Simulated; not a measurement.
Q: Neutral astatine, configuration [Hg] 6p5 (the NIST ground configuration). All-electron calculation, non-relativistic Kohn-Sham, PBE, spin-unpolarised, spherical densities, point nucleus; relativity is left out, which matters for an element this heavy. Program: a radial shooting solver on a logarithmic mesh with Libxc functionals. Some entries of the table are withheld. Estimate them.

orbital  occ.  eigenvalue (hartree)  <r^2> (bohr^2)
1s          2             -3129.422       0.0004233
2s          2             -532.0846        0.006544
2p          6             -513.1608        0.004816
3s          2             -129.0939             (1)
3p          6             -120.0127         0.03664
3d         10                   (2)         0.02798
4s          2             -29.85582          0.1859
4p          6             -25.80476          0.1887
4d         10             -18.30073          0.1927
4f         14              -8.05087          0.1982
5s          2              -5.45631          0.8665
5p          6              -4.02739          0.9802
5d         10              -1.64070           1.400
6s          2              -0.55176           5.500
6p          5              -0.24988           8.279

A: 
(1) 3s <r^2> (bohr^2): 0.03999
(2) 3d eigenvalue (hartree): -103.0590

Time and hardware: the calculation behind this needed 0.16 s on one thread (processor not recorded).
